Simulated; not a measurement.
Two structures of C₂H₈OZn, singlet, reached by relaxing down either side of one saddle point (PBE0-D4/def2-TZVP). Energies are electronic, without zero-point energy. Basis: def2-TZVPP and def2-QZVPP; cores frozen in the correlated methods. The 3s and 3p shells of Cu and Zn are frozen; filled d shells are correlated. Extrapolation: Hartree–Fock as exp(−7.88 √X), correlation as X^−2.97. First:

```
atom    x (Å)    y (Å)    z (Å)
 Zn1   0.1402  -0.3452   0.3973
  C2   0.9002   1.0337   1.5607
  C3  -0.4597  -1.9540  -0.5428
  H4  -0.3365   2.0574  -1.2657
  O5  -0.7745   1.2044  -1.2065
  H6   1.6962   1.5864   1.0508
  H7   0.1340   1.7574   1.8560
  H8   1.3298   0.6176   2.4753
  H9   0.0204  -2.0413  -1.5232
 H10  -1.5414  -1.9259  -0.7076
 H11  -0.2347  -2.8691   0.0106
 H12  -0.8739   0.8787  -2.1048
```

Second:

```xyz
12
angstrom
Zn -0.7569 -0.2567 -1.0575
C 0.9016 1.2970 1.2951
C -0.3054 -2.0375 -0.4973
H 0.3684 1.8524 0.5220
O -1.1289 1.4270 -1.5147
H 1.6016 0.5943 0.8406
H 1.4587 1.9960 1.9187
H 0.1924 0.7519 1.9190
H 0.7032 -2.2987 -0.8244
H -1.0006 -2.7690 -0.9140
H -0.3422 -2.1107 0.5917
H -1.6919 1.5539 -2.2791
```

Question: Which bonds change from the first to the second?

Answer: C₂H₆Zn ([CH3][Zn][CH3]) + H₂O → CH₄OZn ([CH3][Zn][OH]) + CH₄; bonds formed: Zn1–O5, C2–H4; bonds broken: Zn1–C2, H4–O5.

Question: Give the saddle point's structure and its height above each. (To be estimated.)

Answer: Computed: 1.081 eV above the first and 1.650 eV above the second (CCSD(T) at an estimated basis limit (MP2 extrapolated from triple and quadruple zeta, plus CCSD(T) − MP2 in triple zeta)).
```
atom    x (Å)    y (Å)    z (Å)
 Zn1  -0.2743  -0.2570  -0.2457
  C2   0.6986   1.2258   1.0605
  C3  -0.3158  -2.1817  -0.5170
  H4  -0.1534   1.5773  -0.0238
  O5  -1.0082   1.4866  -0.9071
  H6   1.7128   0.8374   0.9225
  H7   0.8097   2.3064   1.2048
  H8   0.3033   0.8413   2.0058
  H9   0.3820  -2.4701  -1.3069
 H10  -1.3158  -2.5033  -0.8154
 H11  -0.0367  -2.7154   0.3934
 H12  -0.8023   1.8526  -1.7712
```

No T1 diagnostic of these runs exceeds 0.015.

The step is the kind of ligand exchange by which a precursor binds to a hydroxyl group, or is hydrolysed, in atomic layer deposition of oxides.

Labels in which every atom is bracketed show which atoms are joined, not bond orders.

For scale, one of the runs: CCSD(T)/def2-TZVPP, 269 basis functions, launched by `dft run in.yaml --threads 8 --pin off --events-out ev --progress --plain --max-ram 19148MiB`. The run took 2.3 min on 8 CPU threads of an Arm Neoverse V1 (shared host), with 7.1 GiB of host memory at its peak.
